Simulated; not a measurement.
The nuclear charge of neutral dubnium is varied continuously with 105 electrons held in [Rn] 5f14 6d3 7s2. Method: Dirac Kohn-Sham, LDA (Slater exchange, Perdew-Wang correlation), spin-unpolarised, spherical densities, finite nucleus; open shells are shared between the two j in proportion to 2j + 1; Fermi nuclear charge, rms radius 5.96 fm (estimated from 0.836 A^(1/3) + 0.57 fm); computed with a radial shooting solver on a logarithmic mesh with Libxc functionals. By the Hellmann-Feynman theorem dE/dZ = E(electron-nucleus)/Z, the electronic potential at the nucleus (averaged over a nucleus of fixed radius).

| Z | E (hartree) | E(electron-nucleus)/Z (hartree) | HOMO | e(HOMO) (eV) | <r> HOMO (bohr) |
|---|---|---|---|---|---|
| 104.75 | -39446.8360 | -1010.77 | 6d5/2 | -1.007 | 2.868 |
| 105 | -39700.1487 | -1015.73 | 6d5/2 | -2.739 | 2.661 |
| 105.25 | -39954.7039 | -1020.71 | 6d5/2 | -4.687 | 2.513 |
| 105.5 | -40210.5072 | -1025.72 | 6d5/2 | -6.813 | 2.397 |
| 105.75 | -40467.5649 | -1030.75 | 6d5/2 | -9.092 | 2.302 |
| 106 | -40725.8832 | -1035.80 | 6d5/2 | -11.509 | 2.221 |

The central difference of E at Z = 105 is -1015.736 hartree, to compare with the third column; the second derivative is -19.9 hartree.

Timing: 6 timed runs behind this took 0.2 to 0.23 s of wall time each (median 0.21 s), on one thread (processor not recorded).
